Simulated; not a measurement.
Reactions of AlBFH4N (`[NH2][AlH][BH]F`).

Program: an electronic-structure code. Geometries: PBE0-D4/def2-TZVP. ΔE: electronic, gas phase. CCSD(T)/CBS is the MP2 limit (def2-TZVPP, def2-QZVPP) plus CCSD(T) − MP2 in def2-TZVPP, frozen cores. This one scheme is used for every species. For Se outer-core shells are correlated without core-valence functions, which leaves a few kJ/mol of doubt a bond. Scalar relativity is left out up to krypton. One conformer a species, not always the lowest. Close contacts that the SMILES don't draw, and that count in the energies: H···B 1.32 Å in `CB[BH][AlH][NH2]`; F···Al 2.04 Å in `[OH][AlH][S]BF`.

Problem. Order these by ΔE at CCSD(T)/CBS, lowest first. (Best estimate.)
A. `[NH2][AlH][BH]F` + `NC#C[SeH]` → `FB[SeH]` + `NC#[C][AlH][NH2]`
B. `[NH2][AlH][BH]F` + `C[Si](C)(C)O` → `C[Si](C)(C)OBF` + `[NH2][AlH2]`
C. `[NH2][AlH][BH]F` + `CBBC` → `CB[BH][AlH][NH2]` + `CBF`
D. `[NH2][AlH][BH]F` + CH₃NH₂ → `C[NH][AlH][NH2]` + `BF`
E. `[NH2][AlH][BH]F` + `C=C([SiH3])[NH][AlH2]` → `C=C([SiH3])NBF` + `[NH2][AlH][AlH2]`
F. `[NH2][AlH][BH]F` + `[OH][AlH][SH]` → `[OH][AlH][S]BF` + `[NH2][AlH2]`
G. `[NH2][AlH][BH]F` + H₂Se → `[NH2][AlH][SeH]` + `BF`
H. `[NH2][AlH][BH]F` + `CNC` → `CN(C)BF` + `[NH2][AlH2]`

Solution. A (-231.4 kJ/mol), B (-201.1 kJ/mol), H (-191.8 kJ/mol), G (-165.9 kJ/mol), F (-135.7 kJ/mol), D (-127.6 kJ/mol), C (-99.9 kJ/mol), E (-78.1 kJ/mol).

Largest T1 diagnostic: 0.014, for `[OH][AlH][S]BF`.

Wall times of runs on species here: PBE0-D4/def2-TZVP vibrational analysis (19 runs), 2.1 s to 3.8 min each. They ran on 2 to 4 threads of various AMD EPYC, Arm Neoverse and Intel Xeon processors (where recorded), plus one NVIDIA H100 GPU for one of the runs. Some shared hosts and GPUs; development build.
